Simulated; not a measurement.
The numbers below are computed, except where a source is named.
All-electron atom: neutral moscovium in [Rn] 5f14 6d10 7s2 7p2 7d1 (a chosen configuration; the ground configuration is not known).

Code: a radial shooting solver on a logarithmic mesh with Libxc functionals. Model: scalar-relativistic Kohn-Sham, r2SCAN, spin-polarised, spherical densities, finite nucleus; open shells are filled with parallel spins first (spin-orbit coupling, left out, can overturn this in heavy ions); meta-GGA in the generalised Kohn-Sham scheme; Fermi nuclear charge, rms radius 6.1 fm (estimated from 0.836 A^(1/3) + 0.57 fm).

Energy parts (eV):
total: -1372352.67
kinetic: 1862585.25
electron-nucleus: -3698074.43
Hartree: 482660.00
exchange-correlation: -19523.49

Orbitals (lengths in bohr, moments of r in powers of bohr; <r^-3> diverges for s and p1/2; r(90%) holds 90 % of the orbital's charge):
| orbital | occ. | eigenvalue (eV) | <r^4> | <r^-3> | r(90%) |
|---|---|---|---|---|---|
| 1s up | 1 | -207060.5 | 5.219e-08 | - | 0.0179 |
| 1s down | 1 | -207060.5 | 5.219e-08 | - | 0.0179 |
| 2s up | 1 | -42789.10 | 6.219e-06 | - | 0.0621 |
| 2s down | 1 | -42789.10 | 6.219e-06 | - | 0.0621 |
| 2p up | 3 | -31484.12 | 8.056e-06 | 132500 | 0.0662 |
| 2p down | 3 | -31484.11 | 8.056e-06 | 132500 | 0.0662 |
| 3s up | 1 | -11573.94 | 0.0002231 | - | 0.152 |
| 3s down | 1 | -11573.93 | 0.0002231 | - | 0.152 |
| 3p up | 3 | -8564.567 | 0.0003486 | 35360 | 0.170 |
| 3p down | 3 | -8564.558 | 0.0003486 | 35360 | 0.170 |
| 3d up | 5 | -6837.249 | 0.0002852 | 2962 | 0.162 |
| 3d down | 5 | -6837.241 | 0.0002852 | 2962 | 0.162 |
| 4s up | 1 | -3369.506 | 0.004143 | - | 0.312 |
| 4s down | 1 | -3369.489 | 0.004143 | - | 0.312 |
| 4p up | 3 | -2395.787 | 0.006991 | 10410 | 0.356 |
| 4p down | 3 | -2395.772 | 0.006991 | 10410 | 0.356 |
| 4d up | 5 | -1736.842 | 0.008557 | 826.1 | 0.376 |
| 4d down | 5 | -1736.826 | 0.008557 | 826.1 | 0.376 |
| 4f up | 7 | -1140.029 | 0.007661 | 193.3 | 0.368 |
| 4f down | 7 | -1140.014 | 0.007660 | 193.3 | 0.368 |
| 5s up | 1 | -906.1242 | 0.05938 | - | 0.605 |
| 5s down | 1 | -906.0778 | 0.05938 | - | 0.605 |
| 5p up | 3 | -582.2436 | 0.1108 | 2999 | 0.707 |
| 5p down | 3 | -582.2098 | 0.1108 | 2999 | 0.707 |
| 5d up | 5 | -339.1242 | 0.1860 | 213.8 | 0.808 |
| 5d down | 5 | -339.0855 | 0.1860 | 213.8 | 0.808 |
| 6s up | 1 | -182.7586 | 0.9663 | - | 1.21 |
| 6s down | 1 | -182.6453 | 0.9680 | - | 1.21 |
| 5f up | 7 | -117.6260 | 0.4027 | 38.18 | 0.980 |
| 5f down | 7 | -117.5699 | 0.4026 | 38.19 | 0.980 |
| 6p up | 3 | -91.7854 | 2.443 | 643.8 | 1.53 |
| 6p down | 3 | -91.7507 | 2.437 | 642.7 | 1.53 |
| 6d up | 5 | -26.4500 | 10.01 | 29.66 | 2.18 |
| 6d down | 5 | -26.2036 | 9.153 | 30.25 | 2.14 |
| 7s up | 1 | -23.3121 | 33.68 | - | 2.97 |
| 7s down | 1 | -22.1040 | 29.31 | - | 2.86 |
| 7p up | 2 | -8.0136 | 167.8 | 64.06 | 4.43 |
| 7p down | 0 | -5.5512 | 169.3 | 69.95 | 4.44 |
| 7d up | 1 | -0.6957 | 14150 | 0.4063 | 13.7 |

The highest occupied level is 7d up at -0.696 eV. The configuration is held as typed, so some empty levels lie below it. Summed over all electrons, <r^2> = 168.6 bohr^2, which gives a Langevin (diamagnetic) susceptibility term of -134 x 10^-6 cm^3/mol. Spin moment in Bohr magnetons: 3. The electron density at the nucleus is 5.382e+07 e/bohr^3 (large components only).

The run behind this took 0.33 s (wall time) on one thread (processor not recorded).
